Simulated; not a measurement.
Re10+, 65 electrons, occupied as [Kr] 4d10 4f14 5s2 5p3 (the NIST ground configuration).

Calculated with a radial shooting solver on a logarithmic mesh with Libxc functionals: non-relativistic Kohn-Sham, LDA (Slater exchange, Perdew-Wang correlation), spin-unpolarised, spherical densities, point nucleus; relativity is left out, which matters for an element this heavy.

Energy parts (hartree):
| part | energy |
|---|---|
| total | -15751.2469 |
| kinetic | 15745.9414 |
| electron-nucleus | -37120.8851 |
| Hartree | 5923.4887 |
| exchange-correlation | -299.7918 |

Orbitals (lengths in bohr, moments of r in powers of bohr; r(max) is where P^2 peaks; r(90%) holds 90 % of the orbital's charge):
orbital  occ.  eigenvalue (hartree)  <1/r>  r(90%)   r(max)
1s          2             -2413.875  74.41  0.0359  0.01341
2s          2             -403.2332  17.47   0.131  0.07301
2p          6             -387.1425  17.51   0.116  0.05664
3s          2             -97.20128  6.725   0.316   0.2004
3p          6             -89.69181  6.679   0.307   0.1887
3d         10             -75.64728  6.606   0.280   0.1486
4s          2             -24.46200  2.911   0.689   0.4499
4p          6             -21.30178  2.822   0.707   0.4502
4d         10             -15.51771  2.631   0.748   0.4454
5s          2              -8.12538  1.256    1.49   0.9932
4f         14              -7.88851  2.249   0.885   0.4079
5p          3              -7.07367  1.174    1.59    1.046

The highest occupied level is 5p at -192.48 eV. Virial ratio -V/T = 2.00034.

The calculation behind this took 0.09 s of wall time on one thread (processor not recorded).
